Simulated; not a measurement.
The numbers below are computed, except where a source is named.
Question: The table gives one normalised radial function P(r) = r R(r) (large component) of Ac46+ in [Kr] 4d7 (r in bohr). Code: a radial shooting solver on a logarithmic mesh with Libxc functionals. Model: Dirac Kohn-Sham, exchange-only PBE, spin-unpolarised, spherical densities, finite nucleus; open shells fill j = l - 1/2 first; Fermi nuclear charge, rms radius 5.6697 fm.

r	P
0.001308	0.0001
0.001875	0.0003
0.002688	0.0009
0.003821	0.0024
0.005477	0.0064
0.007851	0.0173
0.01125	0.0450
0.01613	0.1126
0.02312	0.2661
0.03314	0.5805
0.0475	1.1335
0.06808	1.8987
0.09758	2.5793
0.1399	2.6310
0.1989	1.8371
0.285	0.7488
0.4086	0.1449
0.5856	0.0098
0.8394	0.0001

Which n and l does it have? It may be an empty orbital.

Answer: n = 3, l = 2: the number of nodes gives n - l - 1 = 0, the rise at small r points to l (this Dirac orbital starts outside the nucleus as r^gamma with gamma = sqrt((l + 1)^2 - (Z/c)^2) = 2.93; the j = 5/2 orbital of l + 1 starts with the same power, but with a smaller coefficient, and then steepens), and the extent must fit the shell. The curve is that of 3d5/2; the two j differ most near the nucleus, where j = l - 1/2 has the larger amplitude, and in heavy atoms j = l - 1/2 is also the more compact. 3d5/2: eigenvalue -5295.4 eV, 0 radial nodes, <r> = 0.144 bohr, 90 % of the charge inside 0.222 bohr.

The run behind this took 0.09 s of wall time on one thread (processor not recorded).
